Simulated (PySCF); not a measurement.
PySCF was given this input:
```python
from pyscf import gto, scf, dft

mol = gto.Mole()
mol.atom = '''
    Cl   -2.712040    0.848324    0.367754
    B    -1.236497    0.007581    0.008625
    N    -1.254505   -1.298651   -0.539166
    B    -0.062099   -2.006280   -0.841216
    N     1.172253   -1.358720   -0.575048
    B     1.235073   -0.053597   -0.027919
    Cl    2.760363    0.712867    0.286840
    N     0.019134    0.618165    0.259191
    H    -2.153273   -1.724722   -0.713914
    H     2.043289   -1.828598   -0.775964
    H     0.047945    1.549004    0.649484
'''
mol.basis = 'def2-sv(p)'
mol.charge = 0
mol.spin = 1
mol.verbose = 3
mol.build()

mf = dft.UKS(mol)
mf.xc = 'scan'
mf = mf.density_fit(auxbasis='def2-universal-jkfit')
mf.kernel()
```

Problem. What does this run give for the number of basis functions, Mulliken (on the basis functions themselves) charges in atom order, total energy, HOMO energy, dipole moment, nuclear repulsion energy?

Solution. 
```json
{
 "number_of_basis_functions": "126",
 "Mulliken (on the basis functions themselves) charges in atom order": "Cl1 -0.13, B2 0.04, N3 -0.20, B4 -0.03, N5 -0.20, B6 0.04, Cl7 -0.13, N8 -0.19, H9 0.27, H10 0.27, H11 0.27",
 "total_energy": "-1160.7846 Eh",
 "HOMO energy": "-5.19 eV",
 "dipole_moment": "0.49 D",
 "nuclear_repulsion_energy": "432.6652 Eh"
}
```

These values belong to the state on which the SCF converged, which isn't shown to be the lowest.
